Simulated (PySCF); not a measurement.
# Finite-field polarisability of P+ (phosphorus, charge +1)

[Ne] 3s2 3p2, high-spin 3P determinant. Calculation: PySCF 2.14, in ANO-RCC-VTZP (5s4p2d1f, 34 functions); the spin-free X2C one-electron Hamiltonian (Gaussian nucleus). Frozen: [Ne]. Energy changes in a uniform field (μhartree):

| axis | F (au) | HF | MP2 | CCSD | CCSD(T) |
| --- | --- | --- | --- | --- | --- |
| x | 0.0038 | -99.809 | -96.319 | -95.836 | -95.759 |
| x | 0.0076 | -399.255 | -385.302 | -383.366 | -383.058 |
| y | 0.0037 | -98.640 | -96.124 | -95.036 | -94.938 |
| y | 0.0074 | -394.642 | -384.582 | -380.230 | -379.840 |

By symmetry the remaining axis equals y.

Q: Derive α along x at CCSD(T) from the two fields.

A: With ΔE = −αF²/2 − γF⁴/24, α = −(16 ΔE(F) − ΔE(2F))/(6F²) = 13.26 bohr³.

Q: And the mean polarisability at each level?

A: The components xx, yy, zz at CCSD(T) are 13.26, 13.87, 13.87, the third axis being equal by symmetry to one of the two computed. Means: HF 14.21, MP2 13.81, CCSD 13.68, CCSD(T) 13.67 bohr³.

The basis has no added diffuse functions, which lowers α.
